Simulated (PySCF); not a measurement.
**Cm⁸²⁺: ionisation energy**

Cm⁸²⁺ [Ne] 3s2 3p2 (3P) → Cm⁸³⁺ [Ne] 3s2 3p1 (2P), as a difference of total energies. Calculation: PySCF 2.14, in an even-tempered Gaussian basis (16 s from 30 bohr⁻², ratio 2.5; 13 p from 39 bohr⁻², ratio 2.5; 4 d from 150 bohr⁻², ratio 2.7; 4 f from 220 bohr⁻², ratio 2.7); scalar relativity by spin-free X2C-1e. Correlated levels: outer shells: 1s2 frozen; virtual orbitals above 40 to 60 times the deepest correlated orbital energy dropped. The calculations carry no spin-orbit coupling.

```json
{"method": "UHF", "ionisation energy (eV)": "11847.2"}
{"method": "LDA", "ionisation energy (eV)": "11847.0"}
{"method": "PBE", "ionisation energy (eV)": "11849.4"}
{"method": "PBE0", "ionisation energy (eV)": "11849.2"}
{"method": "r2SCAN", "ionisation energy (eV)": "11850.5"}
{"method": "PBEsol", "ionisation energy (eV)": "11847.8"}
{"method": "r2SCANh", "ionisation energy (eV)": "11850.3"}
{"method": "MP2 (outer shells)", "ionisation energy (eV)": "11848.0"}
{"method": "SCS-MP2 (outer shells)", "ionisation energy (eV)": "11847.8"}
```

Spin-orbit coupling is strong in these open shells (close to jj coupling). The scalar numbers leave it out and a first-order estimate fails, so it can dominate the gap to the real levels.

Breit and QED terms and the two-electron picture change are absent.

For comparison: 12740 ± 170 eV (theoretical estimate listed by NIST; NIST Atomic Spectra Database, ionization energies).
